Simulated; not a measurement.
## Molecular dynamics of C4H13Al

Input:

```yaml
crystal:
  periodic: [false, false, false]
  atoms:
    - { symbol: Al, position_ang: [0.037713, -0.384399, 0.067954] }
    - { symbol: C, position_ang: [0.174596, -0.158987, 2.18069] }
    - { symbol: H, position_ang: [-0.521179, -0.599166, 2.923415] }
    - { symbol: H, position_ang: [1.201277, -0.390054, 2.527077] }
    - { symbol: C, position_ang: [-0.042871, 1.356364, 2.153388] }
    - { symbol: H, position_ang: [0.118213, 1.814821, 3.15012] }
    - { symbol: H, position_ang: [0.656246, 1.865022, 1.457444] }
    - { symbol: H, position_ang: [-1.069781, 1.619185, 1.835603] }
    - { symbol: C, position_ang: [1.825277, -0.123542, -0.657221] }
    - { symbol: H, position_ang: [1.88326, -0.386473, -1.728751] }
    - { symbol: H, position_ang: [2.146967, 0.930952, -0.562624] }
    - { symbol: H, position_ang: [2.562879, -0.746008, -0.11873] }
    - { symbol: C, position_ang: [-1.709619, 0.200445, -0.555352] }
    - { symbol: H, position_ang: [-2.503018, -0.128976, 0.141688] }
    - { symbol: H, position_ang: [-1.76772, 1.303284, -0.624974] }
    - { symbol: H, position_ang: [-1.959131, -0.201669, -1.554016] }
    - { symbol: H, position_ang: [-0.134441, -2.096341, 0.542248] }
    - { symbol: H, position_ang: [-0.055773, -1.428257, 1.366245] }
basis:
  gaussian: { orbitals: "6-31G*" }
hamiltonian:
  xc: lda
md:
  timestep: 0.5
  n_steps: 200
  ensemble: nve
  temperature: 100.0
  initial_velocities: maxwell_boltzmann
  seed: 6061
```

Command:

```bash
$ dft run input.yaml --threads 2 --pin off --max-ram 3072MiB --backend cpu --events-out ev --progress --plain --runs-dir out
```

It starts at the highest image of a converged band. Of that band: A structure lower than the first end lies on the path between it and the top, so the climb from that side starts below the end, which may itself be a saddle point or a shallow side well. A vibrational analysis at the climbing image gives one clearly imaginary mode, 1013i cm⁻¹: a first-order saddle point.

Output, in part (one step line in 7, the closing report, with atoms numbered from 0):

```
md step     0: t =     0.00 fs  T =   100.0 K  F+E_penalty+E_count = -10883.88415446 eV  E_kin = 0.206816 eV  conserved = -10883.67733846 eV  (30 SCF iters)
md step     7: t =     3.50 fs  T =    73.8 K  F+E_penalty+E_count = -10883.82929307 eV  E_kin = 0.152600 eV  conserved = -10883.67669293 eV  (29 SCF iters)
md step    14: t =     7.00 fs  T =    73.8 K  F+E_penalty+E_count = -10883.82927659 eV  E_kin = 0.152613 eV  conserved = -10883.67666387 eV  (29 SCF iters)
md step    21: t =    10.50 fs  T =   128.8 K  F+E_penalty+E_count = -10883.94342376 eV  E_kin = 0.266288 eV  conserved = -10883.67713584 eV  (29 SCF iters)
md step    28: t =    14.00 fs  T =   179.9 K  F+E_penalty+E_count = -10884.04872392 eV  E_kin = 0.372008 eV  conserved = -10883.67671581 eV  (29 SCF iters)
md step    35: t =    17.50 fs  T =   237.6 K  F+E_penalty+E_count = -10884.16832009 eV  E_kin = 0.491348 eV  conserved = -10883.67697253 eV  (29 SCF iters)
md step    42: t =    21.00 fs  T =   293.4 K  F+E_penalty+E_count = -10884.28387425 eV  E_kin = 0.606716 eV  conserved = -10883.67715855 eV  (29 SCF iters)
md step    49: t =    24.50 fs  T =   307.7 K  F+E_penalty+E_count = -10884.31323238 eV  E_kin = 0.636464 eV  conserved = -10883.67676790 eV  (29 SCF iters)
md step    56: t =    28.00 fs  T =   287.9 K  F+E_penalty+E_count = -10884.27250879 eV  E_kin = 0.595401 eV  conserved = -10883.67710768 eV  (29 SCF iters)
md step    63: t =    31.50 fs  T =   239.0 K  F+E_penalty+E_count = -10884.17117679 eV  E_kin = 0.494285 eV  conserved = -10883.67689228 eV  (29 SCF iters)
md step    70: t =    35.00 fs  T =   214.0 K  F+E_penalty+E_count = -10884.11938614 eV  E_kin = 0.442651 eV  conserved = -10883.67673560 eV  (30 SCF iters)
md step    77: t =    38.50 fs  T =   224.0 K  F+E_penalty+E_count = -10884.14035144 eV  E_kin = 0.463222 eV  conserved = -10883.67712974 eV  (29 SCF iters)
md step    84: t =    42.00 fs  T =   242.4 K  F+E_penalty+E_count = -10884.17819367 eV  E_kin = 0.501323 eV  conserved = -10883.67687062 eV  (30 SCF iters)
md step    91: t =    45.50 fs  T =   275.4 K  F+E_penalty+E_count = -10884.24654047 eV  E_kin = 0.569608 eV  conserved = -10883.67693235 eV  (29 SCF iters)
md step    98: t =    49.00 fs  T =   283.8 K  F+E_penalty+E_count = -10884.26401285 eV  E_kin = 0.586862 eV  conserved = -10883.67715127 eV  (30 SCF iters)
md step   105: t =    52.50 fs  T =   251.7 K  F+E_penalty+E_count = -10884.19722651 eV  E_kin = 0.520540 eV  conserved = -10883.67668670 eV  (30 SCF iters)
md step   112: t =    56.00 fs  T =   242.4 K  F+E_penalty+E_count = -10884.17816709 eV  E_kin = 0.501237 eV  conserved = -10883.67692996 eV  (29 SCF iters)
md step   119: t =    59.50 fs  T =   236.1 K  F+E_penalty+E_count = -10884.16540567 eV  E_kin = 0.488337 eV  conserved = -10883.67706896 eV  (29 SCF iters)
md step   126: t =    63.00 fs  T =   223.8 K  F+E_penalty+E_count = -10884.13958511 eV  E_kin = 0.462784 eV  conserved = -10883.67680143 eV  (30 SCF iters)
md step   133: t =    66.50 fs  T =   238.3 K  F+E_penalty+E_count = -10884.16990760 eV  E_kin = 0.492813 eV  conserved = -10883.67709447 eV  (30 SCF iters)
md step   140: t =    70.00 fs  T =   249.5 K  F+E_penalty+E_count = -10884.19305038 eV  E_kin = 0.515917 eV  conserved = -10883.67713336 eV  (28 SCF iters)
md step   147: t =    73.50 fs  T =   238.9 K  F+E_penalty+E_count = -10884.17090028 eV  E_kin = 0.494044 eV  conserved = -10883.67685629 eV  (28 SCF iters)
md step   154: t =    77.00 fs  T =   238.9 K  F+E_penalty+E_count = -10884.17110402 eV  E_kin = 0.494150 eV  conserved = -10883.67695360 eV  (29 SCF iters)
md step   161: t =    80.50 fs  T =   249.4 K  F+E_penalty+E_count = -10884.19277228 eV  E_kin = 0.515799 eV  conserved = -10883.67697345 eV  (28 SCF iters)
md step   168: t =    84.00 fs  T =   246.3 K  F+E_penalty+E_count = -10884.18625485 eV  E_kin = 0.509372 eV  conserved = -10883.67688286 eV  (28 SCF iters)
md step   175: t =    87.50 fs  T =   233.5 K  F+E_penalty+E_count = -10884.15993065 eV  E_kin = 0.482972 eV  conserved = -10883.67695858 eV  (29 SCF iters)
md step   182: t =    91.00 fs  T =   226.2 K  F+E_penalty+E_count = -10884.14466196 eV  E_kin = 0.467722 eV  conserved = -10883.67693999 eV  (29 SCF iters)
md step   189: t =    94.50 fs  T =   226.4 K  F+E_penalty+E_count = -10884.14526692 eV  E_kin = 0.468279 eV  conserved = -10883.67698745 eV  (29 SCF iters)
md step   196: t =    98.00 fs  T =   223.5 K  F+E_penalty+E_count = -10884.13918547 eV  E_kin = 0.462168 eV  conserved = -10883.67701699 eV  (30 SCF iters)
md step   200: t =   100.00 fs  T =   219.6 K  F+E_penalty+E_count = -10884.13110738 eV  E_kin = 0.454245 eV  conserved = -10883.67686268 eV  (28 SCF iters)
Total energy: -10884.13114933 eV, -399.9844422089 hartree
Atom 0 at     0.108335    -0.056952     0.257910 Å, force    -0.539308     0.070478     0.674913 eV/Å
Atom 1 at     0.163656     0.123487     2.189431 Å, force    -0.049151     0.062729    -0.132741 eV/Å
Atom 2 at    -0.655495    -0.541237     2.542841 Å, force     0.096402     0.193508     0.256406 eV/Å
Atom 3 at     1.120542    -0.246203     2.613875 Å, force    -0.187717     0.136978     0.124354 eV/Å
Atom 4 at    -0.097514     1.605711     2.511977 Å, force     0.157028    -0.386174     0.151267 eV/Å
Atom 5 at    -0.251679     1.781631     3.599617 Å, force     0.064564     0.057272    -0.113069 eV/Å
Atom 6 at     0.788191     2.209613     2.199255 Å, force    -0.390321     0.039275     0.090448 eV/Å
Atom 7 at    -1.013092     1.992302     2.002945 Å, force     0.295528    -0.027469     0.035689 eV/Å
Atom 8 at     1.600767    -0.381759    -0.874758 Å, force     0.514854     0.111214    -0.735492 eV/Å
Atom 9 at     1.356765     0.030888    -1.880407 Å, force     0.183277    -0.212002     0.079799 eV/Å
Atom 10 at     2.581950     0.024480    -0.578146 Å, force    -0.006493     0.115031     0.112254 eV/Å
Atom 11 at     1.761779    -1.470059    -0.990075 Å, force    -0.070200    -0.094998    -0.106403 eV/Å
Atom 12 at    -1.566021    -0.055724    -0.707747 Å, force    -0.202743     0.759598    -0.584686 eV/Å
Atom 13 at    -2.614421    -0.062853    -0.334527 Å, force     0.491517    -0.020901     0.134754 eV/Å
Atom 14 at    -1.499845     0.729289    -1.508981 Å, force    -0.112021    -0.135704     0.357044 eV/Å
Atom 15 at    -1.391886    -0.961725    -1.295463 Å, force    -0.246302    -0.674502    -0.344875 eV/Å
Atom 16 at     0.269757    -5.114358    -1.098652 Å, force     0.187063     0.406779    -0.077516 eV/Å
Atom 17 at    -0.039549    -5.788118    -0.971172 Å, force    -0.185977    -0.401109     0.077854 eV/Å
Dipole moment:     0.043468    -0.024332    -0.067009 e Å
```

The run went to its last step. The conserved energy stayed within 0.047 meV per atom of its start (net change 0.026 meV per atom), so the integration is sound. The kinetic energy rose, since the run started high on the potential surface and went downhill. It ends in pieces (C4H11Al + H2), so much of that is their flight and rotation, not heat. A run of 0.1 ps of so small a system gives no equilibrium averages. The orbitals stay closed-shell, which can raise the energy where a bond breaks towards radicals; this wasn't checked here.

Between its relaxed ends the band would form Al1–H17, C2–H18 and break Al1–C2, H17–H18. These pairs go: Al1–H17 1.78 → 5.24 Å, C2–H18 1.53 → 6.71 Å, Al1–C2 2.13 → 1.94 Å, H17–H18 1.06 → 0.75 Å. In the last frame they stand as before the step (other bonds may differ from the relaxed reactants and products). Also parted: Al1–H18 1.67 → 5.86 Å. It ends as C4H11Al + H2. Pairs count as bonded within 1.25 times the sum of covalent radii (0.12 Å more for H–H).

Last frame:

```xyz
18
Properties=species:S:1:pos:R:3
Al 0.108 -0.057 0.258
C 0.164 0.123 2.189
H -0.655 -0.541 2.543
H 1.121 -0.246 2.614
C -0.098 1.606 2.512
H -0.252 1.782 3.600
H 0.788 2.210 2.199
H -1.013 1.992 2.003
C 1.601 -0.382 -0.875
H 1.357 0.031 -1.880
H 2.582 0.025 -0.578
H 1.762 -1.470 -0.990
C -1.566 -0.056 -0.708
H -2.614 -0.063 -0.335
H -1.500 0.729 -1.509
H -1.392 -0.962 -1.296
H 0.270 -5.114 -1.099
H -0.040 -5.788 -0.971
```

The run took 12 min on 2 threads of Intel(R) Xeon(R) Processor @ 2.50GHz (Skylake/Cascade Lake) (shared host), peak memory 0.17 GiB.
